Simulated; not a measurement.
The gradient vanishes at this geometry of C2H5O2 (charge +1) (point group Cs).

```xyz
9

O      0.9928    -0.8051     0.6612
C     -1.1734    -0.0872     0.0763
O      0.7703     0.9720    -0.7297
C      0.2873     0.0390     0.0040
H      1.9633    -0.7227     0.5733
H     -1.4652    -0.5370     1.0222
H     -1.6422     0.8809    -0.0827
H     -1.4783    -0.7576    -0.7355
H      1.7454     1.0179    -0.7890
```
Charge +1, spin multiplicity 1.

Q: A frequency calculation with frozen-core MP2/def2-TZVP, restricted as run follows. What does it show?

A: Minimum. Modes (cm⁻¹): 65, 442, 554, 567, 588, 720 (the lowest ones). Another start of this set ends 4.52 kcal/mol lower at this level (same bonds; that end against this one: another conformation, H–O–C–O torsions 0/180° against 1°; C1).
